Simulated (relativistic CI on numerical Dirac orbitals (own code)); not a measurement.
Energy levels of Bh⁸⁸⁺

Calculated at this level of theory: Dirac-Coulomb-Breit CI, orbitals from a KLI potential per configuration, QED by a radiative potential, unscaled Slater integrals (own radial code, finite nucleus).

CI space (outside the closed core [Ne]): 3s2.3p6.3d, 3s2.3p5.3d2, 3s.3p6.3d2, 3s2.3p6.4s, 3s2.3p6.4p, 3s2.3p6.4d, 3s2.3p5.3d.4s, 3s2.3p6.4f, 3s2.3p5.3d.4p, 3s2.3p5.3d.4d, 3s2.3p5.3d.4f, 3s2.3p6.5s, 3s.3p6.3d.4s, 3s2.3p6.5p, 3s2.3p6.5d, 3s.3p6.3d.4p, 3s2.3p6.5f, 3s2.3p6.5g, 3p6.3d2.4p, 3s.3p6.3d.4d, 3s.3p6.4s2, 3p6.3d3, 3p5.3d4, 3p5.3d3.4s, 3p6.3d2.4s, 3p5.3d2.4s2. Double excitations out of closed p, d and f shells are left out; levels of such configurations are missing from the list, as are those of other unlisted configurations, and high levels can miss mixing partners. These lack a partner that the ground configuration has and come out too high: 3s2.3p5.3d.4p, 3s2.3p5.3d.4d, 3s2.3p5.3d.4f.

The lowest level is 3s2.3p6.3d 2D_3/2, with 100 % of that term; Hund's rules for 3s2.3p6.3d give 2D with J = 3/2, in agreement.

```tsv
No.	Configuration	Term	J	E (eV)	%	Next component (%)	Landé g
1	3s2.3p6.3d	2D	3/2	0.00	100		0.769
2	3s2.3p5.3d2	4D°	3/2	416.31	33	28 4F°	0.910
3	3s2.3p5.3d2	4D°	1/2	425.05	74	24 2P°	0.187
4	3s2.3p6.3d	2D	5/2	425.48	100		1.172
5	3s2.3p5.3d2	4F°	5/2	427.26	31	24 2D°	0.974
6	3s2.3p5.3d2	2G°	7/2	427.99	36	28 2F°	0.996
7	3s2.3p5.3d2	2P°	3/2	470.95	38	17 2D°	1.289
8	3s2.3p5.3d2	4D°	5/2	830.95	48	24 2F°	1.212
9	3s2.3p5.3d2	4G°	9/2	835.13	69	22 2G°	1.144
10	3s2.3p5.3d2	4F°	7/2	842.57	49	23 4D°	1.198
11	3s2.3p5.3d2	4D°	3/2	850.64	49	32 2D°	1.082
12	3s2.3p5.3d2	2H°	11/2	851.08	77	23 4G°	1.103
13	3s2.3p5.3d2	4P°	5/2	852.29	40	29 2F°	1.203
14	3s2.3p5.3d2	2G°	7/2	855.20	42	29 2F°	1.076
15	3s2.3p5.3d2	2S°	1/2	868.32	37	28 4P°	1.592
16	3s2.3p5.3d2	2G°	7/2	874.12	36	35 2F°	1.086
17	3s2.3p5.3d2	4D°	5/2	877.58	51	38 2D°	1.239
18	3s2.3p5.3d2	2G°	9/2	880.62	66	21 2H°	1.070
19	3s2.3p5.3d2	4S°	3/2	884.76	39	28 2D°	1.454
20	3s2.3p5.3d2	2D°	3/2	914.06	49	22 4F°	0.861
21	3s2.3p5.3d2	2F°	5/2	921.37	80	13 2D°	0.875
22	3s2.3p5.3d2	2P°	1/2	930.37	74	21 4D°	0.600
23	3s2.3p5.3d2	4G°	11/2	1258.09	77	23 2H°	1.203
24	3s2.3p5.3d2	2D°	5/2	1273.64	53	19 2F°	1.187
25	3s2.3p5.3d2	4F°	9/2	1275.85	53	41 2G°	1.188
26	3s2.3p5.3d2	2F°	7/2	1282.77	51	41 4D°	1.217
27	3s2.3p5.3d2	2P°	1/2	1295.67	60	26 2S°	1.068
28	3s2.3p5.3d2	2F°	7/2	1317.09	48	32 4D°	1.165
29	3s2.3p5.3d2	2P°	3/2	1333.72	50	27 2D°	1.254
30	3s2.3p5.3d2	2D°	5/2	1349.82	59	16 2F°	1.148
31	3s2.3p5.3d2	2P°	3/2	1352.41	62	13 2D°	1.257
32	3s2.3p5.3d2	4G°	5/2	2662.47	49	39 2F°	0.734
33	3s2.3p5.3d2	2P°	1/2	2736.06	53	34 4D°	0.620
34	3s2.3p5.3d2	2D°	3/2	2741.04	48	29 4F°	0.789
35	3s.3p6.3d2	4F	3/2	3067.00	71	25 2D	0.510
36	3s2.3p5.3d2	4G°	7/2	3076.53	50	22 2G°	0.989
37	3s2.3p5.3d2	2D°	5/2	3080.59	24	23 4F°	1.035
38	3s.3p6.3d2	4F	5/2	3083.54	35	33 2F	1.013
39	3s2.3p5.3d2	4D°	3/2	3090.72	40	26 2D°	1.126
40	3s2.3p5.3d2	4P°	1/2	3096.51	49	28 4D°	1.752
41	3s2.3p5.3d2	2H°	9/2	3097.83	57	31 2G°	0.982
42	3s.3p6.3d2	4P	1/2	3119.01	46	37 2S	2.028
43	3s2.3p5.3d2	2D°	5/2	3144.88	32	26 4D°	1.118
44	3s2.3p5.3d2	2F°	7/2	3151.39	53	29 2G°	1.076
45	3s2.3p5.3d2	2P°	3/2	3161.99	38	22 4D°	1.308
```

Energies count from the lowest computed level; ° marks odd parity.

The mean weight of the leading LS term, summed over parents, in these 45 levels is 53 %, and that of the leading jj configuration (from the same eigenvectors) 100 %, so jj coupling describes them better and the LS labels are nominal.

At this charge energies of transitions that change n are usually good to better than 1 %, and those within a shell (Δn = 0) to a few per cent.

LS names give the leading component of a level, which can be under half, so a name can repeat, a term be missing and a line seem to break the LS rules.

Timing: the run behind this took 2 s on one thread of Arm Neoverse V1. The host was shared with other jobs, which can slow a run.
